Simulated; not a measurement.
Reaction (substitution at a C–C bond): `CC(C)CF` + `O[CH2][GaH2]` → `CO[CH2][GaH2]` + `CCCF`

Computed with an electronic-structure code on PBE0-D4/def2-TZVP structures; ΔE is electronic, products minus reactants. CCSD(T)/CBS is the MP2 limit (def2-TZVPP, def2-QZVPP) plus CCSD(T) − MP2 in def2-TZVPP, frozen cores. DFT in def2-TZVPP. For Ga outer-core shells are correlated without core-valence functions, which leaves a few kJ/mol of doubt a bond. Scalar relativity is left out up to krypton. Each species was taken in one conformer, which may not be the lowest.

`CC(C)CF`:

```xyz
14

C    -0.410    0.797   -1.145
C    -0.121   -0.348   -0.184
C    -0.923   -0.217    1.103
C     1.360   -0.464    0.101
F     1.833    0.681    0.726
H    -0.115    1.752   -0.705
H    -1.476    0.850   -1.377
H     0.134    0.678   -2.086
H    -0.396   -1.292   -0.673
H    -0.648    0.695    1.636
H    -0.746   -1.064    1.771
H    -1.993   -0.173    0.891
H     1.569   -1.307    0.767
H     1.932   -0.588   -0.825
```

`O[CH2][GaH2]`:

Z-matrix (Å, degrees):
```
C
Ga 1 1.994
O 1 1.431 2 100.1
H 1 1.096 2 112.8 3 -118.5
H 1 1.096 2 112.7 3 118.4
H 2 1.572 1 119.9 3 -88.1
H 2 1.572 1 119.9 3 88.1
H 3 0.960 1 109.4 2 179.7
```

`CO[CH2][GaH2]`:

Cartesian coordinates in Å:
```
C 1.673 0.695 -0.153
O 0.622 -0.230 -0.253
C -0.605 0.264 0.263
Ga -1.771 -1.316 -0.071
H 2.567 0.230 -0.570
H 1.448 1.612 -0.716
H 1.862 0.967 0.894
H -0.916 1.169 -0.277
H -0.502 0.526 1.325
H -1.826 -2.476 0.987
H -2.552 -1.442 -1.429
```

`CCCF`:

Cartesian coordinates in Å:
```
C 1.228 0.211 0.327
C -0.031 -0.611 0.111
C -1.208 0.214 -0.339
F -0.943 0.804 -1.567
H 1.519 0.723 -0.591
H 2.062 -0.419 0.641
H 1.074 0.970 1.099
H 0.149 -1.397 -0.630
H -0.321 -1.118 1.039
H -1.422 1.022 0.370
H -2.106 -0.400 -0.459
```

(1) Is it downhill or uphill in electronic energy at CCSD(T)/CBS, and by how much? (An estimate is asked.)

(2) What do these levels give: LDA (SPW92), PBE-D4, B97M-V, CAM-B3LYP-D4, ωB97X-V, ωB97M-V, PBE-QIDH, BHLYP, CCSD/def2-SVP, MP2/def2-TZVPP, SCS-MP2/def2-QZVPP, HF/CBS(def2)? (Best estimate.)

Largest T1 diagnostic among the species: 0.012.

Answers

(1) Computed: Uphill: ΔE = +41.4 kJ/mol.

(2) The program gave: LDA (SPW92) 37.7, PBE-D4 34.7, B97M-V 34.9, CAM-B3LYP-D4 32.7, ωB97X-V 36.1, ωB97M-V 38.9, PBE-QIDH 40.4, BHLYP 31.2, CCSD/def2-SVP 33.9, MP2/def2-TZVPP 43.6, SCS-MP2/def2-QZVPP 39.9, HF/CBS(def2) 27.6 kJ/mol.

At CCSD(T), def2-SVP lies −7.3 kJ/mol from the extrapolated value and def2-TZVPP −1.9 kJ/mol. From PBE to PBE0 (25 % exact exchange), in def2-TZVPP and without D4, ΔE moves by +3.2 kJ/mol.

Wall times of runs on species here (8 to 14 atoms): PBE-D4/def2-TZVPP single point (4 runs), 1.6 to 3 s each; CAM-B3LYP-D4/def2-TZVPP single point (4 runs), 1.7 to 3.5 s each; CCSD(T)/def2-SVP single point (4 runs), 1.9 to 8.5 s each; wB97M-V/def2-TZVPP single point (4 runs), 4.8 to 13 s each; PBE0-D4/def2-TZVP relaxation (4 runs), 10 to 36 s each; PBE0-D4/def2-TZVP vibrational analysis (4 runs), 64 s to 3.3 min each. They ran on 2 to 4 threads of various Arm Neoverse and Intel Xeon processors. The hosts were shared with other jobs. The program was a development build.
